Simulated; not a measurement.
One geometry of Ge2C3, several levels of theory.

```yaml
crystal:
  periodic: [false, false, false]
  atoms:
    - {symbol: Ge, position_ang: [-1.635956, -2.408109, 1.050294]}
    - {symbol: Ge, position_ang: [1.637284, 2.418749, -1.023192]}
    - {symbol: C, position_ang: [0.681863, 1.015047, -0.450034]}
    - {symbol: C, position_ang: [-0.000229, -0.004288, -0.010393]}
    - {symbol: C, position_ang: [-0.682962, -1.021410, 0.433334]}
basis:
  gaussian: {orbitals: def2-TZVP, initial_orbitals: start.molden}
hamiltonian: {xc: pbe, dispersion: d4}
scf: {omitted_lower_state_checks: [starts]}
output: {orbitals: {seedname: orbitals}}
```

The file start.molden holds the orbitals of an earlier run on this structure, at another level or in another basis.

```sh
$ dft run in.yaml --threads 4 --pin off --events-out ev --progress --plain --max-ram 4787MiB
```

Shortened log:

```
Functional definition: PBE
1256 factors; their error is unknown
mean field evaluation 1: about -116123.9425 eV, gradient 1.3e1 eV
mean field evaluation 2: about -116124.0930 eV, gradient 1.9e-1 eV
mean field evaluation 4: about -116124.0679 eV, gradient 8.0e-4 eV
mean field -116124.06785869 eV, -4267.4807820866 hartree, gradient 1.8e-5 eV, S^2 0.000000; 0 other end points of the search recorded, 0 dependent functions left out
reference -116124.06788916 eV, -4267.4807832063 hartree; 41, 41 occupied and 148, 148 virtual orbitals, 1256 factors
Total energy: -116124.23489159 eV, -4267.4869204326 hartree
Checks for a lower state left out: starts
```

It took 1.4 s on 4 threads of Arm Neoverse V2 on a shared host.

The first input with `hamiltonian: {xc: pbe}`, `correlation: {method: rpa}` and without the key `output` (abridged; 3 s):

```
Functional definition: PBE
mean field -116124.06785491 eV, -4267.4807819476 hartree, gradient 7.4e-7 eV, S^2 0.000000
21 core orbitals not correlated: weight in the atoms' cores, before any rotation towards them, 1.000 or more for the frozen orbitals, at most 0.000 for the correlated occupied ones
Total energy: -116070.42053988 eV, -4265.5092794838 hartree
Checks for a lower state left out: starts
```

Geometry: PBE-D4/def2-SVP.

Correlated methods freeze 21 core orbitals; core or outer-core shells of Ge are correlated, in sets that lack core-valence functions. The structure comes from a short search, and lower isomers may exist.
